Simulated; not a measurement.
Reactions of `[F][Zn][GaH2]`.

Program: an electronic-structure code. Geometries: PBE0-D4/def2-TZVP. ΔE: electronic, gas phase. CCSD(T)/CBS adds triple-zeta CCSD(T) − MP2 to the extrapolated MP2 energy (def2 sets, frozen cores). This one scheme is used for every species. DFT in def2-TZVPP. For Br, Ga, Ge outer-core shells are correlated without core-valence functions, which leaves a few kJ/mol of doubt a bond. Scalar relativity is left out up to krypton. One conformer a species, not always the lowest.

```tsv
reaction	PBE0-D4 (kJ/mol)	MP2/CBS(def2) (kJ/mol)	r2SCAN-D4 (kJ/mol)	CCSD/CBS(def2) (kJ/mol)	CCSD(T)/CBS(def2) (kJ/mol)
`[F][Zn][GaH2]` + `[SiH3]N[SiH3]` → `[SiH3][N]([SiH3])[GaH2]` + `[F][ZnH]`	-5	-20	-13	-9	-14
`[F][Zn][GaH2]` + `C[SiH2]N` → `C[SiH](N)[GaH2]` + `[F][ZnH]`	42	51	44	52	49
`[F][Zn][GaH2]` + HBr → `[F][Zn][Br]` + `[GaH3]`	-67	-79	-69	-79	-76
`[F][Zn][GaH2]` + `C[SiH2]F` → `F[SiH2][GaH2]` + `[CH3][Zn][F]`	67	70	68	73	70
`[F][Zn][GaH2]` + `C#CCO` → `O[CH2][Zn][F]` + `C#[C][GaH2]`	42	24	32	34	30
`[F][Zn][GaH2]` + `CNC` → `C[N](C)[GaH2]` + `[F][ZnH]`	3	-12	-7	-1	-6
`[F][Zn][GaH2]` + HCl → `[Cl][GaH2]` + `[F][ZnH]`	-75	-79	-82	-74	-74
`[F][Zn][GaH2]` + `[F][GeH2][CH2]Cl` → `[F][GeH2][GaH2]` + `[F][Zn][CH2]Cl`	28	32	26	33	32
`[F][Zn][GaH2]` + `F[CH2][GaH][F]` → `F[CH2][Zn][F]` + `[F][GaH][GaH2]`	24	27	22	28	27
`[F][Zn][GaH2]` + `C=C(O)Cl` → `O/C(Cl)=[CH]/[GaH2]` + `[F][ZnH]`	36	26	29	37	33
```

Largest T1 diagnostic: 0.018, for `[F][ZnH]`.

Wall-clock times of runs on species here (2 to 12 atoms): PBE0-D4/def2-TZVPP single point (27 runs), 0.2 to 4.3 s each; PBE0-D4/def2-TZVP vibrational analysis (26 runs), 1.5 s to 2.8 min each. They ran on 2 to 4 threads of various AMD EPYC, Arm Neoverse and Intel Xeon processors (where recorded). Some hosts were shared, and the program was a development build.
